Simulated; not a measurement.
One start relaxed at several levels (unnamed code in def2-TZVP; the program runs unrestricted): Si(Me)Cl3, multiplicity 3.

```xyz
8

C     -1.0636    -0.2069     0.0251
Si     0.8088     0.1578    -0.0136
Cl     1.7384    -1.0228    -1.4326
Cl     1.1263     2.1229    -0.5156
Cl     1.6804    -0.2351     1.7899
H     -1.2115    -1.2325     0.2919
H     -1.5540     0.3939     0.7470
H     -1.5248     0.0227    -0.8922
```
Charge 0, spin multiplicity 3.

Bonds are judged by distance (1.2 times the sum of covalent radii, 1.32 for bridging hydrogen, 1.5 where pieces are held stiffly; atoms across a flat four-ring of two O, N, S or halogen bridges, and doubly bridged s-block atoms, are not joined).

The multiplicity alone is fixed; the levels may sit in different spatial states.

| level | first stationary point | lowering from it (kcal/mol) | final structure | point group | Cl–Si bonds (Å) | C–H bonds (Å) | lowest mode (cm⁻¹) | rough cost (core-s, shared machine) |
|---|---|---|---|---|---|---|---|---|
| PBE | shallow minimum of a very loose contact (lowest mode 24 cm⁻¹) | 0.0 | separated CH3 + Cl3Si (closest contact Cl···H 3.9 Å), Cl[Si](Cl)Cl.[CH3] | C3v | 2.064 | 1.087 | 24 | 700 |
| r2SCAN | shallow minimum of a very loose contact (lowest mode 41 cm⁻¹) | 0.0 | separated CH3 + Cl3Si (closest contact Cl···H 3.7 Å), Cl[Si](Cl)Cl.[CH3] | C3v | 2.047 | 1.080 | 41 | 1000 |
| B3LYP (VWN5) | no bound minimum reached, the pieces drift apart (imaginary modes left, in cm⁻¹: 33i, 11i; the symmetry of the start may hold them in an orientation that does not bind) | 0.0 | separated CH3 + Cl3Si (closest contact Cl···H 4.7 Å), Cl[Si](Cl)Cl.[CH3] | Cs | 2.061 | 1.079 | - | 2000 |
| PBE0 | very flat minimum (lowest mode 6 cm⁻¹; its symmetry is not resolved) | 0.0 | separated CH3 + Cl3Si (closest contact Cl···H 3.9 Å), Cl[Si](Cl)Cl.[CH3] | C3v | 2.043 | 1.080 | 6 | 1000 |

At the end point <S²> = 2.01. Which piece holds the spin is not read from the run. Distances between the pieces and their soft modes are only loosely converged.
PBE: At this level the state lies 90.4 kcal/mol above the end found at multiplicity 1.
r2SCAN: At this level the state lies 88.4 kcal/mol above the end found at multiplicity 1.
B3LYP (VWN5): At this level the state lies 88.3 kcal/mol above the end found at multiplicity 1.
PBE0: At this level the state lies 92.1 kcal/mol above the end found at multiplicity 1.
